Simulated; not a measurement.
A set of 12 reactions (ligand exchange), with CCSD(T)/CBS values in kJ/mol:

```
                                                                        reaction      ΔE
                    `Cl[CH](Cl)[InH2]` + `N=C(O)O` → `N=C(O)[O][InH2]` + `ClCCl`   -77.3
            `[AlH2][S][SnH3]` + `CC(C)(C)O` → `CC(C)(C)[O][AlH2]` + `[SH][SnH3]`    -5.0
                                         `OB(Cl)CCl` + `BS` → `BSB(O)Cl` + `CCl`   -25.9
               `O[SiH2]OC(O)F` + `O[SiH]1C=C1` → `O[SiH2]O[SiH]1C=C1` + `OC(O)F`    -9.9
                     `O[SiH2][SiH2]O[SiH3]` + H₂S → `O[SiH2][SiH2]S` + `O[SiH3]`    37.9
                                 `N[SiH2][SiH2]F` + H–F → `F[SiH2][SiH2]F` + NH₃   -77.7
                                  `C[Si]1(Cl)CC1` + HBr → `Cl[Si]1(Br)CC1` + CH₄   -88.5
`[OH][GeH]([OH])[GeH3]` + `O[SiH](O)F` → `O[SiH](F)[O][GeH3]` + `[OH][GeH2][OH]`   -10.9
                           `O[BH][GaH][GeH3]` + `BCS` → `BCSBO` + `[GaH2][GeH3]`  -121.6
    `F[SiH](Br)N[SiH3]` + `[OH][GaH][SH]` → `[SiH3][O][GaH][SH]` + `N[SiH](F)Br`   -48.6
                               `[BH2][SnH2][C]#C` + H–F → `C#[C][SnH2][F]` + BH₃   -56.3
                                    `P[SiH]1CS1` + H₂Se → `[SeH][SiH]1CS1` + PH₃   -43.1
```

Isolated molecules relaxed with PBE0-D4/def2-TZVP; ΔE leaves out vibrations. CBS: MP2 limit from def2 TZ/QZ plus the TZ coupled-cluster correction, frozen cores. This one scheme is used for every species. DFT in def2-TZVPP. B3LYP here is the variant with VWN-RPA as its local correlation; programs differ in this. Elements past krypton have def2 core potentials. For Br, Ga, Ge, In, Se, Sn outer-core shells are correlated without core-valence functions, which leaves a few kJ/mol of doubt a bond. Scalar relativity is left out up to krypton. One conformer a species, not always the lowest. Close contacts that the SMILES don't draw, and that count in the energies: S···B 2.14 Å in `BCSBO`.

Question: Give the mean, mean absolute and largest difference (level minus CCSD(T)/CBS, kJ/mol) for: PBE-D4, ωB97X-V, ωB97M-V, PBE, B3LYP, HF/def2-TZVPP, SCS-MP2/def2-TZVPP, CCSD/def2-TZVPP, CCSD(T)/def2-TZVPP, HF/def2-QZVPP, MP2/def2-QZVPP, SCS-MP2/def2-QZVPP, HF/CBS(def2), MP2/CBS(def2). (Estimate.)

Answer: the program gave:
```
             level  mean  mean absolute  largest
            PBE-D4   1.9            6.5     15.3
           ωB97X-V  -1.1            3.3    -11.7
           ωB97M-V  -0.5            3.0     -7.5
               PBE   1.8            6.1    -17.1
             B3LYP  -1.6            5.0    -14.9
     HF/def2-TZVPP  -5.6           13.8     30.7
SCS-MP2/def2-TZVPP  -2.9            3.8    -12.7
   CCSD/def2-TZVPP   0.4            3.5      6.7
CCSD(T)/def2-TZVPP   0.3            2.3      4.5
     HF/def2-QZVPP  -6.5           15.0     30.4
    MP2/def2-QZVPP  -2.3            3.0    -13.4
SCS-MP2/def2-QZVPP  -3.4            4.1    -11.6
      HF/CBS(def2)  -6.6           15.1     30.3
     MP2/CBS(def2)  -2.2            3.3    -12.4
```

The largest T1 diagnostic in the set is 0.016, for `N=C(O)[O][InH2]` (customary mark 0.02).

CCSD(T)/CBS is a level of theory with its own doubt, and the functionals carry their triple-zeta basis error, so these figures describe this set and don't rank the functionals.

Wall times of runs on species here (2 to 17 atoms): PBE-D4/def2-TZVPP single point (47 runs), 0.2 to 8 s each on 2 to 4 threads, plus one NVIDIA H100 GPU for one of the runs; B97M-V/def2-TZVPP single point (38 runs), 0.45 to 19 s each on 2 to 4 threads, plus one NVIDIA H100 GPU for one of the runs; CCSD(T)/def2-QZVPP single point (15 runs), 0.75 to 28 s each on 2 to 4 threads, plus one NVIDIA H100 GPU for 4 of the runs; wB97M-V/def2-TZVPP single point (47 runs), 0.55 to 21 s each on 2 to 4 threads, plus one NVIDIA H100 GPU for one of the runs; PBE0-D4/def2-TZVP relaxation (47 runs), 0.6 s to 3.7 min each on 2 to 4 threads, plus one NVIDIA H100 GPU for 4 of the runs; PBE0-D4/def2-TZVP vibrational analysis (36 runs), 1.2 s to 4 min each on 2 to 4 threads, plus one NVIDIA H100 GPU for 2 of the runs. They ran on various AMD EPYC, Arm Neoverse and Intel Xeon processors (where recorded). Some hosts and some GPUs were shared, so the times are rough. The program was a development build.
